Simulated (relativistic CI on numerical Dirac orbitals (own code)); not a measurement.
## Slater and spin-orbit integrals, Am41+

These numbers are calculated, not measured: Dirac-Coulomb-Breit CI, orbitals from a KLI potential per configuration, a model potential for QED, unscaled Slater integrals (own radial code, finite nucleus).

Slater integrals F^k, G^k are unscaled and averaged over j, outside the closed core [Ar] 3d10 4d10; ζ comes from projecting the Hamiltonian with its Breit term on Σ l·s of the shell.

- 4s2 4p6 4f8: F^2(4f,4f) = 350850, F^4(4f,4f) = 229300, F^6(4f,4f) = 167880, ζ(4f) = 36347 cm⁻¹; <r>(4f) = 0.3007, <r^2>(4f) = 0.1032 (bohr units).
- 4s2 4p6 4f7 5s: F^2(4f,4f) = 353320, F^4(4f,4f) = 231010, F^6(4f,4f) = 169170, ζ(4f) = 36930, G^3(4f,5s) = 47400 cm⁻¹; <r>(4f) = 0.2989, <r^2>(4f) = 0.102, <r>(5s) = 0.5365, <r^2>(5s) = 0.3214 (bohr units).
- 4s2 4p5 4f9: ζ(4p) = 1.6248e+06, F^2(4f,4f) = 350370, F^4(4f,4f) = 228970, F^6(4f,4f) = 167630, F^2(4p,4f) = 322000, G^2(4p,4f) = 259220, G^4(4p,4f) = 188930, ζ(4f) = 36019 cm⁻¹; <r>(4p) = 0.3128, <r^2>(4p) = 0.1113, <r>(4f) = 0.3011, <r^2>(4f) = 0.1035 (bohr units).

Averages of the first 5 configurations, taken without configuration mixing, which lowers the lowest level and can move excited configurations by several eV; other configurations of the list can lie among them:

| Configuration | Parity | States | Average energy above the lowest level (eV) |
| --- | --- | --- | --- |
| 4s2 4p6 4f8 | even | 3003 | 53.5 |
| 4s2 4p6 4f7 5s | odd | 6864 | 378.8 |
| 4s2 4p5 4f9 | even | 12012 | 849.7 |
| 4s 4p6 4f9 | odd | 4004 | 1228.6 |
| 4p6 4f9 5s | odd | 4004 | 2734.3 |

Cost: the calculation behind this needed 1.7 s on one thread (processor not recorded).
